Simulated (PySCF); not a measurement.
**Bonding in cyclo-(F2SnCH2)2**

Species: cyclo-(F2SnCH2)2, C2H4F4Sn2.
Structure used (PBE0-D3(BJ)/def2-SVP), in Å, numbered top down from 1:
```xyz
12
C2H4F4Sn2 angstrom
Sn    -0.5187   -0.8076    1.1770
F     -1.8093   -0.2425    2.4940
F     -0.0486   -2.6048    1.6960
C     -1.1348   -0.5549   -0.8864
Sn     0.5380    0.7965   -1.1693
F      0.0659    2.5944   -1.6843
F      1.8273    0.2256   -2.4850
C      1.1552    0.5419    0.8936
H     -2.1225   -0.0853   -1.0032
H     -1.0813   -1.4726   -1.4899
H      1.1034    1.4583    1.4992
H      2.1408    0.0682    1.0091
```

Bond orders from the PBE0/pcSseg-1 (def2-TZVP on Sn) density (PySCF). Isolated species at its PBE0-D3(BJ)/def2-SVP geometry (one conformer only). Atoms past krypton carry effective core potentials; spin–orbit coupling is left out.

Task: Give the Mayer order of every bond, beside its length.

Result: 
```csv
bond,length (Å),Mayer order
Sn1–F2,1.929,0.873
Sn1–F3,1.929,0.873
Sn1–C4,2.168,0.912
Sn1–C8,2.169,0.909
C4–Sn5,2.169,0.908
C4–H9,1.100,0.898
C4–H10,1.100,0.898
Sn5–F6,1.929,0.873
Sn5–F7,1.929,0.873
Sn5–C8,2.168,0.912
C8–H11,1.100,0.898
C8–H12,1.100,0.898
```

Task: Sum the orders of all bonds at each heavy atom with more than one neighbour.

Result: Sn1 3.567, C4 3.616, Sn5 3.566, C8 3.617. Orders between atoms that aren't bonded are not in these sums.

The Mayer order sums products of elements of PS (density times overlap matrix) between the two atoms' basis functions, so it depends on the basis set.

Run time: the PBE0/pcSseg-1 Sn:def2-TZVP NMR shielding run behind this (12 atoms in its input) took 2.1 min of wall time on one thread of Intel Xeon at 2.5 GHz, with a peak memory of 1.2 GiB. The host was shared, so the time is rough.
